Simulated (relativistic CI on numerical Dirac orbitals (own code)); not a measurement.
# Radial parameters of Ra65+

Computed by Dirac-Coulomb-Breit CI, KLI orbitals optimised for each configuration, model QED, unscaled Slater integrals (own radial code, finite nucleus).

Slater integrals F^k, G^k are unscaled and averaged over j, outside the closed core [Ne]; ζ comes from projecting the Hamiltonian with its Breit term on Σ l·s of the shell.

- 3s2 3p6 3d5: F^2(3d,3d) = 746800, F^4(3d,3d) = 482610, ζ(3d) = 525620 cm⁻¹; <r>(3d) = 0.1369, <r^2>(3d) = 0.0217 (bohr units).
- 3s2 3p5 3d6: ζ(3p) = 4.138e+06, F^2(3d,3d) = 746010, F^4(3d,3d) = 482080, F^2(3p,3d) = 646180, G^1(3p,3d) = 684730, G^3(3p,3d) = 457260, ζ(3d) = 522420 cm⁻¹; <r>(3p) = 0.1517, <r^2>(3p) = 0.02677, <r>(3d) = 0.137, <r^2>(3d) = 0.02174 (bohr units).
- 3s2 3p4 3d7: F^2(3p,3p) = 637350, ζ(3p) = 4.1366e+06, F^2(3d,3d) = 745200, F^4(3d,3d) = 481530, F^2(3p,3d) = 645830, G^1(3p,3d) = 684780, G^3(3p,3d) = 457170, ζ(3d) = 519230 cm⁻¹; <r>(3p) = 0.1517, <r^2>(3p) = 0.0268, <r>(3d) = 0.1371, <r^2>(3d) = 0.02178 (bohr units).

**Question.** Give the Racah parameters of the d shell in 3s2 3p6 3d5.

**Answer.** B = F²/49 − 5F⁴/441 = 9769 cm⁻¹ and C = 35F⁴/441 = 38303 cm⁻¹.

Averages of the first 10 configurations, taken without configuration mixing, which lowers the lowest level and can move excited configurations by several eV; other configurations of the list can lie among them:

```tsv
Configuration	Parity	States	Average energy above the lowest level (eV)
3s2 3p6 3d5	even	252	335.6
3s2 3p5 3d6	odd	1260	1106.0
3s2 3p4 3d7	even	1800	1887.0
3s 3p6 3d6	even	420	1926.0
3p6 3d7	even	120	3530.6
3s 3p5 3d7	odd	1440	2694.5
3s2 3p6 3d4 4s	even	420	3154.8
3s2 3p6 3d4 4p	odd	1260	3469.0
3s2 3p4 3d6 4s	even	6300	4682.0
3s2 3p5 3d5 4s	odd	3024	3913.1
```

The calculation behind this took 2.5 s on one thread (processor not recorded).
